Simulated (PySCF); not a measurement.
Excitation energy of At²⁺ by level of theory

At²⁺ [Xe] 4f14 5d10 6s2 6p3 (4S) → At²⁺ [Xe] 4f14 5d10 6s2 6p2 6d1 (high-spin determinant), as a difference of total energies. Computed with PySCF 2.14 in aug-cc-pVTZ-PP with ECP60MDF (6s5p4d2f, 55 functions), with scalar relativity through the core potential. Correlated levels: valence: 5s2 5p6 5d10 frozen. The calculations carry no spin-orbit coupling.

```
           method  excitation energy (eV)
              UHF                  14.294
    MP2 (valence)                  14.102
SCS-MP2 (valence)                  14.114
   CCSD (valence)                  14.097
CCSD(T) (valence)                  13.577
```

Question: How much does correlation contribute at CCSD(T) (valence)?

Answer: 13.577 − (14.294) = -0.717 eV, measured against UHF.

Spin-orbit coupling is strong in these open shells (close to jj coupling). The scalar numbers leave it out and a first-order estimate fails, so it can dominate the gap to the real levels.

The promoted electron is Rydberg-like, and one or two diffuse shells describe it only roughly, which tends to raise the upper state.

The coupled-cluster amplitudes are large for the upper state (T1 above 0.03 or a double amplitude above 0.15), so a single reference is strained.

One determinant can mix LS terms or lose the atom's symmetry, so its energy needn't be that of a pure term.
